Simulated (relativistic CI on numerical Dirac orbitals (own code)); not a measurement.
## Sensitivity of the levels of Fr72+ to α and to the nuclear radius

Calculated at this level of theory: Dirac-Coulomb-Breit CI, separate exchange-only KLI orbitals for each configuration, derivatives by finite differences, unscaled Slater integrals, QED left out (own radial code, finite nucleus).

CI space (outside the closed core [Ne]): 3s2.3p3, 3s2.3p2.3d, 3s.3p4, 3s2.3p.3d2, 3p5, 3s.3p3.3d, 3p3.3d2, 3s.3p2.3d2. Levels of other configurations are missing.

With x = (α/α₀)² − 1 an excitation energy changes as ω = ω₀ + qx; K = 2q/ω₀ is the relative enhancement. Terms are leading LS components, so labels can repeat. The field-shift factor is F = δν/δ⟨r²⟩ for the transition from the lowest level.

Lowest level 3s2.3p3 2P°_3/2.

| Level | ω₀ (cm⁻¹) | q (cm⁻¹) | K | F (GHz/fm²) |
| --- | --- | --- | --- | --- |
| 3s2.3p2.3d 2D_3/2 | 2312720 | 178700 | 0.155 | 81.5 |
| 3s2.3p2.3d 2D_5/2 | 3838206 | 1.635e+06 | 0.852 | 127 |
| 3s2.3p3 4S°_3/2 | 6170892 | 8.456e+06 | 2.74 | -2790 |
| 3s2.3p3 2D°_5/2 | 6284060 | 8.443e+06 | 2.69 | -2800 |
| 3s2.3p3 2P°_1/2 | 6440097 | 8.463e+06 | 2.63 | -2790 |
| 3s.3p4 4P_5/2 | 8081004 | 9.071e+06 | 2.25 | -26700 |
| 3s.3p4 2P_3/2 | 8329563 | 8.855e+06 | 2.13 | -15100 |
| 3s.3p4 2S_1/2 | 8384591 | 9.009e+06 | 2.15 | -22400 |
| 3s2.3p2.3d 4F_5/2 | 8442766 | 8.609e+06 | 2.04 | -2940 |
| 3s2.3p2.3d 4D_1/2 | 8480957 | 8.65e+06 | 2.04 | -3980 |
| 3s2.3p2.3d 4D_3/2 | 8501511 | 8.704e+06 | 2.05 | -7310 |
| 3s2.3p2.3d 2G_7/2 | 8563455 | 8.595e+06 | 2.01 | -2670 |
| 3s2.3p2.3d 2D_5/2 | 8881006 | 8.699e+06 | 1.96 | -3810 |
| 3s2.3p2.3d 2P_1/2 | 9011539 | 8.803e+06 | 1.95 | -7250 |
| 3s2.3p2.3d 2D_3/2 | 9056258 | 8.893e+06 | 1.96 | -11400 |
| 3s2.3p2.3d 4D_7/2 | 9825395 | 1.005e+07 | 2.05 | -2610 |
| 3s2.3p2.3d 2G_9/2 | 9953984 | 1.004e+07 | 2.02 | -2620 |
| 3s2.3p2.3d 2P_3/2 | 9965249 | 1.008e+07 | 2.02 | -2900 |
| 3s2.3p2.3d 2F_5/2 | 10000071 | 1.008e+07 | 2.02 | -2690 |
| 3s2.3p2.3d 2D_5/2 | 10178185 | 1.004e+07 | 1.97 | -3150 |
| 3s2.3p2.3d 2F_7/2 | 10205685 | 1.007e+07 | 1.97 | -2650 |
| 3s2.3p2.3d 2D_3/2 | 10292474 | 1.008e+07 | 1.96 | -2700 |
| 3s2.3p2.3d 2P_1/2 | 10328347 | 1.007e+07 | 1.95 | -3110 |

At this charge energies of transitions that change n are usually good to better than 1 %, and those within a shell (Δn = 0) to a few per cent.
